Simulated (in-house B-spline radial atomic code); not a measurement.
Inner levels of francium as electrons are removed. A shift is the extra binding of the orbital against the neutral atom ([Rn] 7s1). The density at the nucleus is averaged over the nuclear charge. Computed with a radial B-spline atomic code at the basis-set limit: Dirac-Hartree-Fock, jj configuration that fills j = l - 1/2 first, finite nuclei.

A number in brackets counts the electrons of a j subshell.

```tsv
ion	configuration	shift of 4p1/2 (eV)	shift of 1s1/2 (eV)	shift of 2p1/2 (eV)	radius of 4p1/2 (bohr)	radius of 1s1/2 (bohr)	radius of 2p1/2 (bohr)	Σ<r²> (bohr²)	change of density at nucleus (bohr⁻³)
Fr40+	[Kr] 4d10 4f5/2(1)	1505.26	1683.91	1686.57	0.32775	0.014802	0.050188	3.099	-2492.22
Fr41+	[Kr] 4d10	1572.69	1765.73	1769.9	0.32621	0.014802	0.050191	2.9483	-2006.94
Fr42+	[Kr] 4d3/2(4) 4d5/2(5)	1639.31	1854.07	1858.26	0.32484	0.014802	0.050186	2.7828	-1374.4
Fr43+	[Kr] 4d3/2(4) 4d5/2(4)	1706.52	1943.6	1947.79	0.32347	0.014802	0.050182	2.6211	-728.47
Fr44+	[Kr] 4d3/2(4) 4d5/2(3)	1774.32	2034.32	2038.48	0.32211	0.014802	0.050177	2.4632	-68.76
Fr45+	[Kr] 4d3/2(4) 4d5/2(2)	1842.7	2126.23	2130.34	0.32076	0.014802	0.050172	2.309	604.35
Fr46+	[Kr] 4d3/2(4) 4d5/2(1)	1911.67	2219.32	2223.36	0.31941	0.014802	0.050167	2.1582	1291.04
Fr47+	[Kr] 4d3/2(4)	1981.22	2313.61	2317.54	0.31806	0.014802	0.050162	2.0109	1991.15
Fr48+	[Kr] 4d3/2(3)	2046.19	2411.87	2413.42	0.31674	0.014802	0.050152	1.8715	2752.48
Fr49+	[Kr] 4d3/2(2)	2111.7	2511.37	2510.45	0.31543	0.014802	0.050142	1.7352	3528.26
Fr50+	[Kr] 4d3/2(1)	2177.76	2612.11	2608.63	0.31413	0.014803	0.050131	1.6019	4318.71
Fr51+	[Ar] 3d10 4s2 4p6	2244.35	2714.08	2707.95	0.31284	0.014803	0.050121	1.4716	5123.44
Fr52+	[Ar] 3d10 4s2 4p1/2(2) 4p3/2(3)	2314.39	2818.83	2806.9	0.31156	0.014802	0.050109	1.3358	6023.52
Fr53+	[Ar] 3d10 4s2 4p1/2(2) 4p3/2(2)	2384.91	2924.66	2906.79	0.31029	0.014802	0.050096	1.2023	6937.02
```

Run times: 15 timed runs behind this took 0.31 to 1.9 s of wall time each (median 0.55 s), on one thread (processor not recorded).
